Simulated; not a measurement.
C5H13N2 (SMILES C[N]CCN(C)C), doublet, geometry from GFN2-xTB. Base run: SVWN5/6-31G* run with an electronic-structure code.

The input:
Input:
```yaml
crystal:
  periodic: [false, false, false]
  atoms:
    - {symbol: C, position_ang: [2.92398644, -0.43238739, -0.89064364]}
    - {symbol: N, position_ang: [2.27463194, 0.23795920, 0.16509093]}
    - {symbol: C, position_ang: [0.98067623, 0.69919784, -0.08152281]}
    - {symbol: C, position_ang: [-0.09038718, -0.39270895, 0.28600927]}
    - {symbol: N, position_ang: [-1.41256827, 0.11631037, 0.05886480]}
    - {symbol: C, position_ang: [-2.00284117, 0.74995391, 1.21343791]}
    - {symbol: C, position_ang: [-2.31519468, -0.77866005, -0.62545253]}
    - {symbol: H, position_ang: [2.50551232, -0.22502090, -1.88812367]}
    - {symbol: H, position_ang: [3.98425468, -0.16586221, -0.87097200]}
    - {symbol: H, position_ang: [2.87874557, -1.51804546, -0.71881391]}
    - {symbol: H, position_ang: [0.79087956, 1.56119846, 0.56516970]}
    - {symbol: H, position_ang: [0.79490376, 0.97520959, -1.13400529]}
    - {symbol: H, position_ang: [0.09465706, -1.25807695, -0.35262892]}
    - {symbol: H, position_ang: [0.08019679, -0.68416167, 1.32927538]}
    - {symbol: H, position_ang: [-2.90797180, 1.27563460, 0.91103219]}
    - {symbol: H, position_ang: [-1.30159007, 1.47416138, 1.62305723]}
    - {symbol: H, position_ang: [-2.26283227, 0.02907097, 2.00379258]}
    - {symbol: H, position_ang: [-2.59291744, -1.65350491, -0.01760097]}
    - {symbol: H, position_ang: [-1.85118813, -1.12718194, -1.54667086]}
    - {symbol: H, position_ang: [-3.22453357, -0.23568032, -0.88217077]}
basis:
  gaussian:
    orbitals: 6-31G*
hamiltonian:
  xc: {name: SVWN5}
magnetization: {spin_polarized: true, initial_magnetization: 1}
```

The base run was repeated with changes; each row names its change, and settings that it needs were set with it.

| change | basis functions | E (Eh) |
|---|---|---|
| base | 131 | -304.99751 |
| basis = STO-3G | 48 | -301.16515 |
| basis = pcseg-0 | 89 | -304.22084 |
| basis = 3-21G | 89 | -303.32440 |
| basis = 6-31+G* | 159 | -305.01243 |
| basis = def2-SVP | 163 | -304.77603 |
| basis = cc-pVDZ | 163 | -304.99535 |
| basis = pcseg-1 | 163 | -304.94279 |
| basis = 6-31G** | 170 | -305.01208 |
| basis = def2-SVPD | 244 | -304.80786 |
| basis = 6-311++G** | 245 | -305.09024 |
| basis = aug-pcseg-1 | 278 | -304.96175 |
| basis = def2-TZVP | 295 | -305.12068 |

Totals compare only among sets that treat the same electrons; sets with core potentials leave the core out.
